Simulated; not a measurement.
Reactions of `C#C[SiH2]F`.

Computed with an electronic-structure code on PBE0-D4/def2-TZVP structures; ΔE is electronic, products minus reactants. CCSD(T)/CBS is the MP2 limit (def2-TZVPP, def2-QZVPP) plus CCSD(T) − MP2 in def2-TZVPP, frozen cores. Small cases extrapolate CCSD(T) itself. Functionals use def2-TZVPP. No spin–orbit coupling; open shells (•) take unrestricted orbitals. Spin–orbit coupling would lower the free atoms: a little for C, Cl, F, Si. Bonds to Ga are less sure, by a few kJ/mol each and by 10 to 20 or more in all where they break to atoms, as the def2 sets lack core-valence functions. Scalar relativity is left out up to krypton. One conformer a species, not always the lowest. Close contacts that the SMILES don't draw, and that count in the energies: H···Al 1.98 Å in `[PH2][Al]1[BH][CH2]1`.

| reaction | B2PLYP (kJ/mol) | CCSD(T)/CBS(def2) (kJ/mol) |
| --- | --- | --- |
| `C#C[SiH2]F` + `P[SiH2][GaH2]` → `C#C[SiH2][GaH2]` + `F[SiH2]P` | 9 | 10 |
| `C#C[SiH2]F` + Cl• → `C#C[SiH]F`• + HCl | -32 | -31 |
| `C#C[SiH2]F` + `COC(F)OC` → `C#C[SiH](F)OC` + `COCF` | -141 | -142 |
| `C#C[SiH2]F` + `BNC` → `BN(C)[SiH2]F` + `C#C` | -8 | -15 |
| `C#C[SiH2]F` + H₂ → `C#C[SiH3]` + H–F | 116 | 112 |
| `C#C[SiH2]F` → `F[SiH]1C=C1` | 33 | 29 |
| `C#C[SiH2]F` + `C[CH2][Ga]([F])[F]` → `C#C[SiH2]CC` + `[F][Ga]([F])[F]` | 77 | 83 |
| `C#C[SiH2]F` → 2 C• + F• + 3 H• + Si• | 2829 | 2856 |
| `C#C[SiH2]F` + `BC(=C)O` → `BC(=C)O[SiH2]F` + `C#C` | -56 | -59 |
| `C#C[SiH2]F` + `[PH2][Al]1[BH][CH2]1` → `C#C[SiH2]P` + `[F][Al]1[BH][CH2]1` | -12 | -11 |

Largest T1 diagnostic: 0.024, for `C#C[SiH]F`•.

Extrapolated directly: `C#C[SiH2]F` → 2 C• + F• + 3 H• + Si•.

Wall times of runs on species here (2 to 11 atoms): CCSD(T)/def2-QZVPP single point (5 runs), 0.15 to 10 s each on 2 threads, plus one NVIDIA H100 GPU for one of the runs; PBE0-D4/def2-TZVP vibrational analysis (20 runs), 0.15 s to 6.5 min each on 2 to 4 threads. They ran on various Arm Neoverse and Intel Xeon processors (where recorded). Some hosts and some GPUs were shared, and the program was a development build.
